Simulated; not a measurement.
Species: Si VIII. Configuration: [He] 2s1 2p3 3d1 (not the ground configuration).

All-electron calculation, scalar-relativistic Kohn-Sham, LDA (Slater exchange, Perdew-Wang correlation), spin-unpolarised, spherical densities, point nucleus. Program: a radial shooting solver on a logarithmic mesh with Libxc functionals.

Energy parts (eV):
part                      energy
total                  -6893.872
kinetic                 6911.656
electron-nucleus      -15078.854
Hartree                 1635.231
exchange-correlation    -361.905

Orbitals (lengths in bohr, moments of r in powers of bohr; r(max) is where P^2 peaks):
orbital	occ.	eigenvalue (eV)	<r^2>	<1/r>	<r>	r(max)
1s	2	-2032.242	0.01663	13.63	0.1112	0.07273
2s	1	-331.1836	0.3064	2.888	0.5103	0.4273
2p	3	-295.5706	0.2523	2.817	0.4542	0.3499
3d	1	-93.1078	1.706	0.9775	1.214	1.023

The highest occupied level is 3d at -93.108 eV. The density falls to 0.001 e/bohr^3 at r = 2.37 bohr. Summed over all electrons, <r^2> = 2.803 bohr^2, which gives a Langevin (diamagnetic) susceptibility term of -2.22 x 10^-6 cm^3/mol.

Time and hardware: the run behind this needed 0.07 s of wall time on one thread (processor not recorded).
